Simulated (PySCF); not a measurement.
CH3BO, charge -1, doublet, geometry from GFN2-xTB (a state made from the parent by changing its charge; the spin is typed, not shown lowest) (a gas-phase anion, which may not be bound at this level); CASSCF(5,7)/cc-pVDZ run with PySCF.

PySCF was given this input:
```python
from pyscf import gto, scf, mcscf
import numpy

mol = gto.M(
    atom='''
B    -1.256358   -0.060090   -0.395462
H    -1.871407   -0.515317    0.554062
H    -1.831841    0.928966   -0.820393
H    -1.133779   -0.901339   -1.274900
O     1.265941   -0.171068    0.276942
C     0.165215    0.359448    0.217168
''',
    basis='cc-pvdz',
    charge=-1,
    spin=1,
    verbose=4,
)

mf = scf.ROHF(mol)
mf.kernel()
mc = mcscf.CASSCF(mf, 7, 5)
mc.fix_spin_(ss=0.75)
mc = mc.newton()
mc.kernel()
occ = numpy.linalg.eigvalsh(mc.fcisolver.make_rdm1(mc.ci, mc.ncas, mc.nelecas))[::-1]
ss = mc.fcisolver.spin_square(mc.ci, mc.ncas, mc.nelecas)[0]
print('natural occupations', occ.round(4), ' <S^2>', round(ss, 4))
```

### Question
Write the output that PySCF gives for this input, abridged.

### Answer

```
PySCF version 2.14.0

[INPUT] verbose = 4
[INPUT] num. atoms = 6
[INPUT] num. electrons = 23
[INPUT] charge = -1
[INPUT] spin (= nelec alpha-beta = 2S) = 1
[INPUT] symmetry False subgroup None
[INPUT] Mole.unit = angstrom
[INPUT] Symbol           X                Y                Z      unit          X                Y                Z       unit  Magmom
[INPUT]  1 B     -1.256358000000  -0.060090000000  -0.395462000000 AA   -2.374172534406  -0.113553642825  -0.747314872673 Bohr   0.0
[INPUT]  2 H     -1.871407000000  -0.515317000000   0.554062000000 AA   -3.536446697594  -0.973807997332   1.047025436029 Bohr   0.0
[INPUT]  3 H     -1.831841000000   0.928966000000  -0.820393000000 AA   -3.461677793749   1.755491319033  -1.550318084510 Bohr   0.0
[INPUT]  4 H     -1.133779000000  -0.901339000000  -1.274900000000 AA   -2.142531795783  -1.703283855389  -2.409211836208 Bohr   0.0
[INPUT]  5 O      1.265941000000  -0.171068000000   0.276942000000 AA    2.392281779858  -0.323271668677   0.523344532389 Bohr   0.0
[INPUT]  6 C      0.165215000000   0.359448000000   0.217168000000 AA    0.312211101670   0.679258276023   0.410388043020 Bohr   0.0

nuclear repulsion = 54.1854506240525
number of shells = 24
number of NR pGTOs = 99
number of NR cGTOs = 57
basis = cc-pvdz
ecp = {}

******** <class 'pyscf.scf.rohf.ROHF'> ********
method = ROHF
initial guess = minao
damping factor = 0
level_shift factor = 0
DIIS = <class 'pyscf.scf.diis.CDIIS'>
diis_start_cycle = 1
diis_space = 8
diis_damp = 0
SCF conv_tol = 1e-09
SCF conv_tol_grad = None
SCF max_cycles = 50
direct_scf = True
direct_scf_tol = 1e-13
num. doubly occ = 11  num. singly occ = 1
Set gradient conv threshold to 3.16228e-05
init E= -139.144970356099
  HOMO = -0.0473054629518028  LUMO = 0.0216742592112671  gap/eV = 1.87703
cycle= 1 E= -139.036721725669  delta_E= 0.108  |g|= 0.566  |ddm|= 1.63
  HOMO = 0.144017377962382  LUMO = 0.362089779027934  gap/eV = 5.93405
cycle= 2 E= -139.065200193322  delta_E= -0.0285  |g|= 0.512  |ddm|= 0.618
  HOMO = 0.153271874509767  LUMO = 0.370778944894763  gap/eV = 5.91867
cycle= 3 E= -139.121014026057  delta_E= -0.0558  |g|= 0.0649  |ddm|= 0.267
  HOMO = 0.149013071336979  LUMO = 0.369962440633178  gap/eV = 6.01234
cycle= 4 E= -139.122884379285  delta_E= -0.00187  |g|= 0.0152  |ddm|= 0.0742
  HOMO = 0.147794162932268  LUMO = 0.370877552730349  gap/eV = 6.07041
cycle= 5 E= -139.123145662421  delta_E= -0.000261  |g|= 0.00782  |ddm|= 0.0254
  HOMO = 0.147943080756677  LUMO = 0.371482849455444  gap/eV = 6.08283
cycle= 6 E= -139.123249701945  delta_E= -0.000104  |g|= 0.00424  |ddm|= 0.0156
  HOMO = 0.146818050473378  LUMO = 0.371372013311905  gap/eV = 6.11042
cycle= 7 E= -139.123284821962  delta_E= -3.51e-05  |g|= 0.00118  |ddm|= 0.013
  HOMO = 0.146965236937531  LUMO = 0.371641059650535  gap/eV = 6.11374
cycle= 8 E= -139.12328766353  delta_E= -2.84e-06  |g|= 0.000317  |ddm|= 0.00376
  HOMO = 0.14683221412043  LUMO = 0.371554928554255  gap/eV = 6.11502
cycle= 9 E= -139.123287764679  delta_E= -1.01e-07  |g|= 0.000111  |ddm|= 0.000621
  HOMO = 0.146850385727149  LUMO = 0.371566111879504  gap/eV = 6.11483
cycle= 10 E= -139.123287776187  delta_E= -1.15e-08  |g|= 4.89e-05  |ddm|= 0.000199
  HOMO = 0.14685506920075  LUMO = 0.371565196979502  gap/eV = 6.11467
cycle= 11 E= -139.123287780154  delta_E= -3.97e-09  |g|= 2.14e-05  |ddm|= 0.00015
  HOMO = 0.146855123438697  LUMO = 0.371565705186317  gap/eV = 6.11469
cycle= 12 E= -139.123287781897  delta_E= -1.74e-09  |g|= 1.39e-05  |ddm|= 0.000104
  HOMO = 0.146855508744631  LUMO = 0.371565046101262  gap/eV = 6.11466
cycle= 13 E= -139.123287783155  delta_E= -1.26e-09  |g|= 6.51e-06  |ddm|= 0.000136
  HOMO = 0.146855154846977  LUMO = 0.371564755216941  gap/eV = 6.11466
cycle= 14 E= -139.123287783368  delta_E= -2.12e-10  |g|= 2.02e-06  |ddm|= 6.49e-05
  HOMO = 0.146855028597327  LUMO = 0.371564665482791  gap/eV = 6.11466
Extra cycle  E= -139.123287783373  delta_E= -5.12e-12  |g|= 1.69e-06  |ddm|= 4.45e-06
converged SCF energy = -139.123287783373

******** <class 'pyscf.mcscf.newton_casscf.CASSCF'> ********
CAS (3e+2e, 7o), ncore = 9, nvir = 41
max_cycle_macro = 50
max_cycle_micro = 10
conv_tol = 1e-07
conv_tol_grad = None
orbital rotation max_stepsize = 0.03
augmented hessian ah_max_cycle = 30
augmented hessian ah_conv_tol = 1e-12
augmented hessian ah_linear dependence = 1e-14
augmented hessian ah_level shift = 1e-08
augmented hessian ah_start_tol = 500
augmented hessian ah_start_cycle = 3
augmented hessian ah_grad_trust_region = 3
kf_trust_region = 3
kf_interval = 5
natorb = False
canonicalization = True
internal_rotation = False
******** <class 'pyscf.fci.addons.SpinPenaltyFCISolver'> ********
max. cycles = 50
conv_tol = 1e-08
davidson only = True
linear dependence = 1e-12
level shift = 0.001
max iter space = 12
nroots = 1
pspace_size = 400
spin = None

WARN: SO-CASSCF (Second order CASSCF) is an experimental feature. Its performance is bad for large systems.

CASCI E = -139.126581102646  dE = -139.12658  S^2 = 0.7500000
Set conv_tol_grad to 0.000316228
macro 1 (21 JK  16 micro), CASSCF E = -139.133113204582  dE = -0.006532  |grad|=0.0453  S^2 = 0.7500000
macro 2 (11 JK  7 micro), CASSCF E = -139.137053633949  dE = -0.00394  |grad|=0.0234  S^2 = 0.7500000
macro 3 (10 JK  6 micro), CASSCF E = -139.144734781751  dE = -0.007681  |grad|=0.0271  S^2 = 0.7500000
macro 4 (10 JK  6 micro), CASSCF E = -139.152458845448  dE = -0.007724  |grad|=0.0226  S^2 = 0.7500000
macro 5 (17 JK  12 micro), CASSCF E = -139.159452589689  dE = -0.006994  |grad|=0.0211  S^2 = 0.7500000
macro 6 (21 JK  16 micro), CASSCF E = -139.164073616592  dE = -0.004621  |grad|=0.0375  S^2 = 0.7500000
macro 7 (10 JK  6 micro), CASSCF E = -139.165275655003  dE = -0.001202  |grad|=0.00483  S^2 = 0.7500000
macro 8 (24 JK  16 micro), CASSCF E = -139.16550992346  dE = -0.0002343  |grad|=6.23e-05  S^2 = 0.7500000
macro 9 (14 JK  9 micro), CASSCF E = -139.165510315155  dE = -3.917e-07  |grad|=4.08e-05  S^2 = 0.7500000
macro 10 (1 JK  0 micro), CASSCF E = -139.165510315158  dE = -2.927e-12  |grad|=2.39e-05  S^2 = 0.7500000
newton CASSCF converged in 10 macro (27 KF 112 Hx) steps
CASSCF canonicalization
Density matrix diagonal elements [1.97238995 1.97478143 1.00001123 0.01379738 0.01348599 0.01464777
 0.01088625]
CASSCF energy = -139.165510315158
CASCI E = -139.165510315158  E(CI) = -4.62661299470147  S^2 = 0.7500000
natural occupations [1.9748 1.9726 1.     0.0183 0.0155 0.0107 0.0082]  <S^2> 0.75
```
